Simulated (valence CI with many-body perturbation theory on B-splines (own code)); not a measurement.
Results of a calculation; reference values are marked as such.
Level structure of No⁸⁹⁺

Level of theory: valence CI with perturbative core correlation (CI+MBPT): three valence electrons over a frozen Dirac-Fock core [Ne], a basis of 11 s, 11 p, 9 d, 7 f, 5 g, 2 h, 1 i functions for each j, with the one-electron correlation potential Σ1, the two-electron term Σ2, the three-electron term Σ3, Breit, model QED; selected CI, second order for the rest (own B-spline code, finite nucleus).

No measured spectrum was set against this ion. As an estimate, large intervals hold to a few tenths of a per cent, small ones and those within an open d or f shell to about a per cent.

Levels 1 to 45 of 70, with energies above the lowest level, (3s^2 3p1/2) J=1/2. "Leading %" is the weight of the configuration and term that name the level; weights of strongly mixed levels are sums over their largest components and can fall short. In the jj column 3d3/2^4 stands for four electrons in 3d with j = 3/2.

```
No.  Configuration  Term    J  E (eV)  Leading %                Leading jj   Second component
  1         3s2.3p   2P°  1/2     0.0        100        3s^2 3p1/2 (100 %)                   
  2         3s.3p2    4P  1/2   290.7         47        3s 3p1/2^2 (100 %)     33 % 3s.3p2 2S
  3         3s2.3p   2P°  3/2  1803.4         99         3s^2 3p3/2 (99 %)                   
  4         3s.3p2    4P  3/2  2043.7         85     3s 3p1/2 3p3/2 (98 %)     11 % 3s.3p2 2D
  5         3s.3p2    2D  5/2  2072.5         65     3s 3p1/2 3p3/2 (99 %)     35 % 3s.3p2 4P
  6         3s2.3d    2D  3/2  2094.0         34     3s 3p1/2 3p3/2 (65 %)     34 % 3s.3p2 2D
  7         3s.3p2    2P  1/2  2118.4         68    3s 3p1/2 3p3/2 (100 %)     32 % 3s.3p2 4P
  8         3s2.3d    2D  3/2  2167.4         64         3s^2 3d3/2 (64 %)     23 % 3s.3p2 2D
  9       3s.3p.3d   4F°  3/2  2357.5         66     3s 3p1/2 3d3/2 (92 %)  17 % 3s.3p.3d 2D°
 10       3s.3p.3d   2F°  5/2  2388.6         38    3s 3p1/2 3d3/2 (100 %)  37 % 3s.3p.3d 4F°
 11            3p3   2P°  3/2  2391.0         31      3p1/2^2 3p3/2 (62 %)       18 % 3p3 2D°
 12       3s.3p.3d   4D°  1/2  2433.1         52    3s 3p1/2 3d3/2 (100 %)  42 % 3s.3p.3d 2P°
 13       3s.3p.3d   4D°  3/2  2455.3         21     3s 3p1/2 3d3/2 (70 %)  20 % 3s.3p.3d 2P°
 14         3s2.3d    2D  5/2  2501.3         99         3s^2 3d5/2 (99 %)                   
 15         3p2.3d    2D  3/2  2706.7         43      3p1/2^2 3d3/2 (99 %)     32 % 3p2.3d 4F
 16       3s.3p.3d   4P°  5/2  2747.3         38    3s 3p1/2 3d5/2 (100 %)  32 % 3s.3p.3d 4D°
 17       3s.3p.3d   2F°  7/2  2771.6         41    3s 3p1/2 3d5/2 (100 %)  36 % 3s.3p.3d 4F°
 18       3s.3p.3d   2F°  5/2  2787.3         49    3s 3p1/2 3d5/2 (100 %)  24 % 3s.3p.3d 2D°
 19       3s.3p.3d   2P°  3/2  2791.3         39     3s 3p1/2 3d5/2 (98 %)  30 % 3s.3p.3d 2D°
 20         3p2.3d    2D  5/2  3091.5         37      3p1/2^2 3d5/2 (99 %)     18 % 3p2.3d 4D
 21         3s.3p2    4P  5/2  3863.5         65        3s 3p3/2^2 (100 %)     35 % 3s.3p2 2D
 22         3s.3p2    2S  1/2  3921.2         67         3s 3p3/2^2 (99 %)     21 % 3s.3p2 4P
 23         3s.3p2    2P  3/2  3932.0         57        3s 3p3/2^2 (100 %)     32 % 3s.3p2 2D
 24            3p3   2D°  5/2  4161.8         43     3s 3p3/2 3d3/2 (57 %)  22 % 3s.3p.3d 4D°
 25            3p3   4S°  3/2  4178.7         35      3p1/2 3p3/2^2 (63 %)       28 % 3p3 2D°
 26       3s.3p.3d   4P°  1/2  4193.7         77     3s 3p3/2 3d3/2 (92 %)  10 % 3s.3p.3d 4D°
 27       3s.3p.3d   4D°  3/2  4197.2         33     3s 3p3/2 3d3/2 (72 %)  18 % 3s.3p.3d 4P°
 28       3s.3p.3d   2F°  7/2  4204.4         48     3s 3p3/2 3d3/2 (99 %)  42 % 3s.3p.3d 4F°
 29            3p3   2P°  1/2  4207.5         63      3p1/2 3p3/2^2 (63 %)  19 % 3s.3p.3d 2P°
 30            3p3   2D°  5/2  4212.6         35     3s 3p3/2 3d3/2 (64 %)  23 % 3s.3p.3d 4F°
 31       3s.3p.3d   2D°  3/2  4253.3         54     3s 3p3/2 3d3/2 (90 %)  16 % 3s.3p.3d 4P°
 32       3s.3p.3d   2F°  5/2  4269.4         48     3s 3p3/2 3d3/2 (79 %)       21 % 3p3 2D°
 33       3s.3p.3d   2P°  1/2  4283.3         49     3s 3p3/2 3d3/2 (72 %)       28 % 3p3 2P°
 34         3p2.3d    2F  5/2  4463.8         44  3p1/2 3p3/2 3d3/2 (86 %)     32 % 3p2.3d 4F
 35         3p2.3d    4F  3/2  4478.6         40  3p1/2 3p3/2 3d3/2 (96 %)     24 % 3p2.3d 4D
 36         3p2.3d    4D  1/2  4483.9         80  3p1/2 3p3/2 3d3/2 (99 %)     16 % 3p2.3d 2P
 37         3p2.3d    2G  7/2  4491.6         57  3p1/2 3p3/2 3d3/2 (99 %)     25 % 3p2.3d 2F
 38         3s.3d2    4F  3/2  4517.9         37         3s 3d3/2^2 (56 %)     16 % 3s.3d2 2D
 39       3s.3p.3d   4F°  9/2  4520.0        100    3s 3p3/2 3d5/2 (100 %)                   
 40         3p2.3d    4F  5/2  4523.4         25  3p1/2 3p3/2 3d3/2 (73 %)     24 % 3p2.3d 2D
 41         3p2.3d    2P  1/2  4529.9         26  3p1/2 3p3/2 3d3/2 (72 %)     25 % 3p2.3d 4P
 42       3s.3p.3d   2D°  5/2  4553.0         44     3s 3p3/2 3d5/2 (99 %)  39 % 3s.3p.3d 4P°
 43         3s.3d2    4F  3/2  4554.6         33  3p1/2 3p3/2 3d3/2 (58 %)     25 % 3p2.3d 2D
 44       3s.3p.3d   4D°  7/2  4563.9         49     3s 3p3/2 3d5/2 (99 %)  40 % 3s.3p.3d 2F°
 45       3s.3p.3d   2D°  3/2  4572.1         45     3s 3p3/2 3d5/2 (99 %)  34 % 3s.3p.3d 2P°
```

The ionisation energy to 3s2 1S_0 of the next ion comes out as 15177 eV (NIST: 15200 ± 300 eV (theoretical)). All 70 levels together are meant to be complete up to 5087.9 eV.

Timing: the run behind this took 82 s of wall time on one thread of Arm Neoverse V2. The host was shared with other jobs, which can slow a run.
